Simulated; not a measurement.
All-electron atom: the actinium ion Ac58+ in [Ar] 3d10 4s2 4p1.

Calculated with a radial shooting solver on a logarithmic mesh with Libxc functionals: Dirac Kohn-Sham, PBE, spin-unpolarised, spherical densities, finite nucleus; open shells are shared between the two j in proportion to 2j + 1; Fermi nuclear charge, rms radius 5.6697 fm.

Energy parts (eV):
| part | energy |
|---|---|
| total | -626151.19 |
| kinetic | 766257.89 |
| electron-nucleus | -1488338.03 |
| Hartree | 104534.65 |
| exchange-correlation | -8605.70 |

Orbitals (lengths in bohr, moments of r in powers of bohr; <r^-3> diverges for s and p1/2; r(90%) holds 90 % of the orbital's charge):
orbital      occ.  eigenvalue (eV)  r(90%)  <r^-3>  small-component weight
1s1/2           2        -110211.1  0.0265       -                1.18e-01
2s1/2           2        -23081.53  0.0936       -                2.77e-02
2p1/2           2        -22389.82  0.0813       -                2.78e-02
2p3/2           4        -19125.40  0.0942   31500                2.39e-02
3s1/2           2        -8125.592   0.223       -                9.80e-03
3p1/2           2        -7818.328   0.215       -                9.74e-03
3p3/2           4        -7040.221   0.237    8093                8.64e-03
3d3/2           4        -6559.580   0.212    1439                8.47e-03
3d5/2           6        -6396.118   0.218    1131                8.19e-03
4s1/2           2        -4001.795   0.425       -                4.51e-03
4p1/2    0.333333        -3866.724   0.422       -                4.44e-03
4p3/2    0.666667        -3595.922   0.453    2924                4.09e-03

The highest occupied level is 4p3/2 at -3595.9 eV. Summed over all electrons, <r^2> = 0.7895 bohr^2, which gives a Langevin (diamagnetic) susceptibility term of -0.625 x 10^-6 cm^3/mol.

Time and hardware: the run behind this took 0.08 s of wall time on one thread (processor not recorded).
